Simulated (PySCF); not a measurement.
Orbital energies, ionisation energy and electron affinity

C8H12GaN.
Cartesian coordinates in Å at the PBE0-D3(BJ)/def2-SVP level; atoms count from 1:
```xyz
22
C8H12GaN angstrom
Ga     4.0715   -0.1243   -0.8168
N      2.0029   -0.1832   -0.3745
C      1.1477    0.6230   -1.0120
C     -0.2078    0.6461   -0.7252
C     -0.7237   -0.2011    0.2664
C     -2.1565   -0.2354    0.6248
C     -3.2195   -0.0453   -0.4323
C     -2.9953    1.0205    0.5796
C      0.1903   -1.0380    0.9191
C      1.5323   -1.0006    0.5714
H      4.4240   -1.6412   -0.5180
H      4.5614    0.9477    0.2432
H      3.9739    0.3520   -2.3266
H      1.5803    1.2651   -1.7840
H     -0.8524    1.3276   -1.2837
H     -2.3932   -0.9427    1.4240
H     -2.8765    0.1242   -1.4567
H     -4.1163   -0.6650   -0.3563
H     -3.7330    1.1540    1.3746
H     -2.4979    1.9436    0.2695
H     -0.1447   -1.7245    1.6990
H      2.2683   -1.6475    1.0569
```

Level: B3LYP/def2-SVPD (PySCF). Frontier orbitals with their largest atomic shares (Löwdin; up to four atoms above 4 %):

```
orbital  ε (eV)                           main atoms
 HOMO−3   -8.23  C4 22 %, C3 21 %, C10 20 %, C9 18 %
 HOMO−2   -8.11   C6 17 %, C5 13 %, C9 12 %, N2 12 %
 HOMO−1   -7.00         Ga1 39 %, H13 28 %, H11 26 %
   HOMO   -6.82                                    ?
   LUMO   -1.95  C5 23 %, N2 20 %, C10 14 %, C4 10 %
 LUMO+1   -1.45  C3 21 %, C9 19 %, C4 18 %, C10 15 %
 LUMO+2    0.02      C7 9 %, C8 9 %, H16 8 %, C6 8 %
```

Problem. What vertical ionisation energy does ΔSCF give, and how far is −ε(HOMO) from it?

Solution. ΔSCF: 8.83 eV (852 kJ/mol; threshold wavelength 140 nm); ⟨S²⟩ of the doublet left behind is 0.759, against 0.75 for a pure doublet. −ε(HOMO) is 6.82 eV, 2.01 eV below it. For the exact functional −ε(HOMO) would equal the first vertical ionisation energy; B3LYP (global hybrid, 20 % exact exchange) falls short of its own ΔSCF value by 23 %.

Problem. On which atoms does the HOMO lie?

Solution. Ga1 (gallium bonded to N and 3 H) 38 %, H12 (hydrogen on gallium) 34 %, H11 (hydrogen on gallium) 11 %, H13 (hydrogen on gallium) 9 %, so no atom holds as much as 40 %. The HOMO−1 lies 0.18 eV lower.

Problem. And the vertical electron affinity, the fundamental gap, Mulliken's electronegativity and the hardness (with the factor ½)?

Solution. EA = 0.18 eV by ΔSCF (−ε(LUMO) = 1.95 eV). IE − EA = 8.65 eV against an orbital gap of 4.87 eV; (IE + EA)/2 = 4.50 eV; (IE − EA)/2 = 4.33 eV. Parr's electrophilicity index (IE + EA)²/[8(IE − EA)] is 1.17 eV.

Problem. Shift the occupied levels rigidly so that −ε(HOMO) equals the ΔSCF value. What binding energies result?

Solution. The shift is +2.01 eV: HOMO 8.83, HOMO−1 9.01, HOMO−2 10.12, HOMO−3 10.24 eV. A rigid shift is only a rough guide to the deeper ionisations.

Problem. What total energies stand behind the ΔSCF value?

Solution. E(N) = -2291.21079 Eh and E(N − 1) = -2290.88621 Eh at the same geometry, 0.32458 Eh apart. With one more electron, E(N + 1) = -2291.21747 Eh.

Problem. What kinetic energy would electrons from this vertical process carry with He II light (40.814 eV)?

Solution. 40.81 − 8.83 = 31.98 eV.

Problem. How many of the 10 lowest singlet excitations (vertical TDDFT, same level) lie below the ionisation energy?

Solution. All 10; they run from 4.21 to 6.33 eV.

Geometry: PBE0-D3(BJ)/def2-SVP, one conformer, isolated molecule. The calculation is non-relativistic, for gallium too.

These values come from a run that also computed excited states and ΔSCF ions. Time: 9.3 min of wall time (grids of density and orbitals included); peak memory 1.5 GiB. Hardware: one thread, Arm Neoverse V2 (aarch64), shared host with 192 logical CPUs at a one-minute load of 138.
